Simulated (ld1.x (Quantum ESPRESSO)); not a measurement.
# P (Z = 15): excitation energies, all-electron against ultrasoft

phosphorus, ultrasoft, made with ld1.x (Quantum ESPRESSO) 7.5 (PBEsol, scalar-relativistic). Core [Ne], reference 3s2 3p3. Waves: 3s (bound): rcut 1.40, rcutus 1.75 bohr; 3s channel at 0.35 Ry: rcut 1.40, rcutus 1.75 bohr; 3p (bound): rcut 1.70, rcutus 2.00 bohr; 3p channel at 4.5 Ry: rcut 1.70, rcutus 2.00 bohr. Local part: all-electron potential smoothed inside 1.40 bohr (lloc = -2). Core correction: none. Augmentation charge: built from norm-conserving waves at rcut, not smoothed further.

Energies are relative to the spin-unpolarised reference configuration 3s2 3p3; without spin polarisation the order of configurations can differ from experiment. Not all tests gave a result: test run stopped at test 4 of 7 (negative rho).

```json
{"valence configuration": "3s2 3p2", "charge": "+1", "ΔE all-electron (eV)": "9.698", "error AE − PS (meV)": "-18"}
{"valence configuration": "3s2 3p1", "charge": "+2", "ΔE all-electron (eV)": "28.810", "error AE − PS (meV)": "-44"}
{"valence configuration": "3s2 3p0", "charge": "+3", "ΔE all-electron (eV)": "58.515", "error AE − PS (meV)": "+60"}
```

Levels in the configuration 3s2 3p1:

| level | all-electron (eV) | pseudo (eV) |
| --- | --- | --- |
| 3s | -33.897 | -33.959 |
| 3p | -24.240 | -24.235 |

ld1.x printed “convergence not achieved” for 3 of the counted tests; their residual had stalled under 1e-8, short of the target of 1e-14.

A Bessel basis up to 400 Ry misses an occupied level by 0.25 Ry, so cutoffs and ghosts were not judged.

Run time: the calculation behind this took 1.7 s of wall time on one thread (processor not recorded).
